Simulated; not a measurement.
Values are calculated unless marked as measured or tabulated.
Correlation energies from several functionals, in hartree. Species: Lr+ [Rn] 5f14 7s2; Cs [Xe] 6s1. Level of theory: non-relativistic Kohn-Sham, exchange-only LDA, spin-polarised, spherical densities, point nucleus (a radial shooting solver on a logarithmic mesh with Libxc functionals). Every spin shell is full or empty, so the densities are truly spherical. Functionals are evaluated on that one density, not self-consistently.

functional,Lr+,Cs
PW92,-11.047,-5.2552
VWN5,-11.089,-5.2776
PZ,-11.061,-5.2559
Chachiyo,-10.936,-5.1879
PBE,-6.6525,-2.9523
PBEsol,-7.4050,-3.3381
LYP,-5.6806,-2.7793
PW91,-7.1148,-3.1876
OP (B88),-5.5952,-2.6979
TPSS,-6.6499,-2.9525

Of two timed runs behind this, the shorter took 0.2 s of wall time and the longer 0.29 s, on one thread (processor not recorded).
